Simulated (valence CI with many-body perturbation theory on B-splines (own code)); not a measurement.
**Level structure of Lr88+**

Level of theory: configuration interaction combined with many-body perturbation theory (CI+MBPT): five valence electrons over a frozen Dirac-Fock core [Ne], radial functions for each j: 9 s, 9 p, 8 d, 6 f, 3 g, 1 h, with the one-electron correlation potential Σ1, the two-electron term Σ2, the three-electron term Σ3, Breit, model QED; selected CI, second order for the rest (own B-spline code, finite nucleus).

No measured spectrum was set against this ion. As an estimate, large intervals hold to a few tenths of a per cent, small ones and those within an open d or f shell to about a per cent. Among the levels kept, up to 620 cm⁻¹ of a level comes from second order outside the variational space, and about a tenth of that is noise between levels of different J, which matters for small intervals.

Levels 46 to 53 of 53, with energies above the lowest level, (3s^2 3p1/2^2 3p3/2) J=3/2. "Leading %" is the weight of the configuration and term that name the level; weights of strongly mixed levels are sums over their largest components and can fall short. In the jj column 3d3/2^4 stands for four electrons in 3d with j = 3/2. Lifetimes count E1, E2, E3, M1 and M2 decay at the calculated energies, and are blank where another channel may lead or the interval is too uncertain; long ones can be off by a factor of two.

```json
{"No.": "46", "Configuration": "3s.3p3.3d", "Term": "2P°", "J": "3/2", "E (× 10³ cm⁻¹)": "23826", "Leading %": "25", "Lifetime": "86.6 fs", "Leading jj": "3s 3p1/2^2 3p3/2 3d5/2 (76 %)", "Second component": "10 % 3s.3p3.3d 4P°"}
{"No.": "47", "Configuration": "3s2.3p.3d2", "Term": "4G°", "J": "5/2", "E (× 10³ cm⁻¹)": "23848", "Leading %": "12", "Lifetime": "141 fs", "Leading jj": "3s^2 3p1/2 3d3/2 3d5/2 (57 %)", "Second component": "12 % 3s2.3p.3d2 2F°"}
{"No.": "48", "Configuration": "3s2.3p.3d2", "Term": "4D°", "J": "3/2", "E (× 10³ cm⁻¹)": "23874", "Leading %": "43", "Lifetime": "285 fs", "Leading jj": "3s^2 3p1/2 3d3/2 3d5/2 (96 %)", "Second component": "18 % 3s2.3p.3d2 2D°"}
{"No.": "49", "Configuration": "3s2.3p.3d2", "Term": "2H°", "J": "9/2", "E (× 10³ cm⁻¹)": "23906", "Leading %": "56", "Lifetime": "531 fs", "Leading jj": "3s^2 3p1/2 3d3/2 3d5/2 (99 %)", "Second component": "31 % 3s2.3p.3d2 2G°"}
{"No.": "50", "Configuration": "3s2.3p.3d2", "Term": "4P°", "J": "1/2", "E (× 10³ cm⁻¹)": "23924", "Leading %": "41", "Lifetime": "432 fs", "Leading jj": "3s^2 3p1/2 3d3/2 3d5/2 (85 %)", "Second component": "25 % 3s2.3p.3d2 4D°"}
{"No.": "51", "Configuration": "3s2.3p.3d2", "Term": "4D°", "J": "5/2", "E (× 10³ cm⁻¹)": "24444", "Leading %": "13", "Lifetime": "8.01 fs", "Leading jj": "3s^2 3p1/2 3d3/2 3d5/2 (68 %)", "Second component": "13 % 3s2.3p.3d2 4F°"}
{"No.": "52", "Configuration": "3s2.3p.3d2", "Term": "2F°", "J": "7/2", "E (× 10³ cm⁻¹)": "24456", "Leading %": "40", "Lifetime": "9.30 fs", "Leading jj": "3s^2 3p1/2 3d3/2 3d5/2 (80 %)", "Second component": "23 % 3s2.3p.3d2 2G°"}
{"No.": "53", "Configuration": "3s2.3p.3d2", "Term": "2P°", "J": "3/2", "E (× 10³ cm⁻¹)": "24551", "Leading %": "22", "Lifetime": "8.04 fs", "Leading jj": "3s^2 3p1/2 3d3/2 3d5/2 (74 %)", "Second component": "16 % 3s2.3p.3d2 4D°"}
```

The calculation behind this needed 2.4 min on one thread of Intel Xeon 6975P-C (Granite Rapids). The host was shared with other jobs.
